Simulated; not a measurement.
Geometry (Å), basis def2-TZVPP:
```xyz
1

Tm     0.00000     0.00000     0.00000
```

Output of a run of the program:

```
Functional definition: PBE
integrals: 0.08 GiB planned
746 factors; integrals over basis functions are off by at most 2.6e-4 eV
mean field: 0.34 GiB planned
mean field evaluation 1: about -29548.9109 eV, gradient 2.4e1 eV
mean field evaluation 2: about -29548.9113 eV, gradient 2.4e1 eV
mean field evaluation 4: about -29548.8269 eV, gradient 2.5e1 eV
mean field evaluation 8: about -29549.1097 eV, gradient 1.7e1 eV
mean field evaluation 16: about -29549.7262 eV, gradient 3.9e-1 eV
mean field evaluation 32: about -29549.5597 eV, gradient 1.8e-5 eV
mean field evaluation 64: about -29544.5862 eV, gradient 7.5e-5 eV
mean field evaluation 96: about -29549.7321 eV, gradient 1.9e-3 eV
mean field evaluation 128: about -29549.6149 eV, gradient 1.9e0 eV
mean field evaluation 160: about -29549.7321 eV, gradient 1.7e-3 eV
mean field evaluation 192: about -29545.5443 eV, gradient 1.1e1 eV
mean field evaluation 224: about -29549.7320 eV, gradient 1.9e-1 eV
mean field evaluation 256: about -29549.7235 eV, gradient 3.4e-1 eV
mean field evaluation 288: about -29549.5528 eV, gradient 6.1e-1 eV
mean field evaluation 320: about -29416.0113 eV, gradient 2.7e2 eV
mean field evaluation 352: about -29546.9024 eV, gradient 2.0e0 eV
mean field evaluation 384: about -29038.9613 eV, gradient 4.9e2 eV
mean field -29549.73205924 eV, -1085.9326236491 hartree, gradient 1.4e-6 eV, S^2 0.750698; 16 other end points of the search recorded, 0 dependent functions left out
13 core orbitals not correlated
reference -29451.22216111 eV, -1082.3124516656 hartree; 8, 7 occupied and 84, 85 virtual orbitals, 746 factors
Total energy: -29473.88253000 eV, -1083.1452048624 hartree
```

Problem. Write an input that produces this run.

Solution. One answer among several that fit: 
Input:
```yaml
crystal:
  periodic: [false, false, false]
  atoms:
    - {symbol: Tm, position_ang: [0.00000000, 0.00000000, 0.00000000]}
basis:
  gaussian:
    orbitals: def2-TZVPP
hamiltonian:
  xc: pbe
magnetization: {spin_polarized: true, initial_magnetization: 1}
correlation: {method: rpa, electrons: outside_noble_gas}
scf: {lower_state_search: full}
```
